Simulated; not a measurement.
Polarisability of the lawrencium ion Lr3+, [Rn] 5f14, at imaginary frequency. Method: scalar-relativistic Kohn-Sham, LDA (Slater exchange, VWN5 correlation), spin-unpolarised, spherical densities, finite nucleus; Fermi nuclear charge, rms radius 5.95 fm (estimated from 0.836 A^(1/3) + 0.57 fm); computed with a radial shooting solver on a logarithmic mesh with Libxc functionals. Response by self-consistent Sternheimer equations with the Hartree and adiabatic LDA kernel, the relativistic mass of each level held fixed and spin-orbit coupling left out.

| w (hartree) | alpha1(iw) (bohr^3) | alpha2(iw) (bohr^5) |
|---|---|---|
| 0.00266 | 5.956 | 11.46 |
| 0.0143 | 5.955 | 11.46 |
| 0.0360 | 5.949 | 11.46 |
| 0.0697 | 5.931 | 11.44 |
| 0.118 | 5.886 | 11.40 |
| 0.186 | 5.790 | 11.31 |
| 0.280 | 5.607 | 11.12 |
| 0.413 | 5.292 | 10.77 |
| 0.605 | 4.803 | 10.13 |
| 0.892 | 4.108 | 9.058 |
| 1.35 | 3.207 | 7.429 |
| 2.12 | 2.189 | 5.271 |
| 3.59 | 1.233 | 2.970 |
| 6.94 | 0.5088 | 1.171 |
| 17.5 | 0.1177 | 0.2462 |

Static values: alpha1 = 5.956 bohr^3 (0.8826 angstrom^3; uncoupled 13.11), alpha2 = 11.46 bohr^5, alpha3 = 86.85 bohr^7. C6 = 40.82, C8 = 441.7, triple-dipole C9 = 165.9 atomic units. One-pole (London) frequency 4 C6 / (3 alpha1^2) = 1.534 hartree, against 1.391 for minus the highest occupied eigenvalue.

The run behind this took 1.4 s of wall time on one thread (processor not recorded).
